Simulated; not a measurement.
Values are calculated unless marked as measured or tabulated.
These are the eigenvalues of the occupied orbitals of an atom or ion with whole-number occupations (eV). Level of theory: scalar-relativistic Kohn-Sham, PBE, spin-unpolarised, spherical densities, point nucleus (a radial shooting solver on a logarithmic mesh with Libxc functionals).

| orbital | eigenvalue |
|---|---|
| 1s | -103549.7 |
| 2s | -20684.21 |
| 2p | -17806.56 |
| 3s | -6659.731 |
| 3p | -5845.121 |
| 3d | -5095.342 |
| 4s | -2963.471 |
| 4p | -2668.629 |
| 4d | -2372.984 |

Which element is it, and in what charge state? The configuration may be excited.

Answer. Z = 87, francium, charge +45: Fr45+ in [Kr] 4d6. The list shows which subshells hold electrons but not how many an open one holds; the 1s level, -3805.4 hartree, gives Z - s = 87.2 by -(Z - s)^2/2, which with screening and relativity narrows Z to a few neighbours, and the depths of the outer levels then fix element, charge and occupations together.

The run behind this took 0.12 s of wall time on one thread (processor not recorded).
